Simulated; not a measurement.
`SC[SiH2][SbH2]` → `[CH3][Sb]([SiH3])[SH]`  (isomerisation)

Gas-phase electronic energies from the program, PBE0-D4/def2-TZVP geometries. CCSD(T)/CBS is the MP2 limit (def2-TZVPP, def2-QZVPP) plus CCSD(T) − MP2 in def2-TZVPP, frozen cores. Functionals use def2-TZVPP. B3LYP here is the variant with VWN-RPA as its local correlation; programs differ in this. Elements past krypton have def2 core potentials. For Sb outer-core shells are correlated without core-valence functions, which leaves a few kJ/mol of doubt a bond. Each species was taken in one conformer, which may not be the lowest.

```
             level  ΔE (kJ/mol)  difference from CCSD(T)/CBS
         r2SCAN-D4        -81.9                          6.1
           PBE0-D4        -80.0                          8.0
          B3LYP-D4        -86.2                          1.8
           ωB97X-V        -77.8                         10.2
            B2PLYP        -83.7                          4.3
               PBE        -80.3                          7.7
            r2SCAN        -81.7                          6.3
              PBE0        -78.3                          9.7
             B3LYP        -82.8                          5.2
     HF/def2-TZVPP        -80.2                          7.8
    MP2/def2-TZVPP        -85.8                          2.2
SCS-MP2/def2-TZVPP        -84.1                          3.9
CCSD(T)/def2-TZVPP        -78.8                          9.2
    MP2/def2-QZVPP        -91.5                         -3.5
     MP2/CBS(def2)        -95.0                         -7.0
    CCSD/CBS(def2)        -86.5                          1.5
       CCSD(T)/CBS        -88.0                            0
```

Largest T1 diagnostic among the species: 0.013.

The D4 term adds −3.3 kJ/mol with B3LYP and −1.8 kJ/mol with PBE0; it sums over pairs of atoms, weighted by their polarisabilities, and B3LYP, whose exchange is more repulsive, gets the larger term.

CCSD(T)/CBS has its own doubt, a few kJ/mol and more with outer-core shells, so smaller differences from it don't rank the levels.

Wall-clock times of runs on species here (11 atoms): PBE0-D4/def2-TZVPP single point (2 runs), 3.8 to 4.1 s each; r2SCAN-D4/def2-TZVPP single point (2 runs), 5.5 to 6.5 s each; B3LYP-D4/def2-TZVPP single point (2 runs), 6 to 6.5 s each; MP2/def2-QZVPP single point (2 runs), 23 to 27 s each; PBE0-D4/def2-TZVP relaxation (2 runs), 36 to 39 s each; CCSD(T)/def2-TZVPP single point (2 runs), 3.8 to 4.2 min each. They ran on 4 threads of Arm Neoverse V1 or Arm Neoverse V2. The hosts were shared, and the program was a development build.
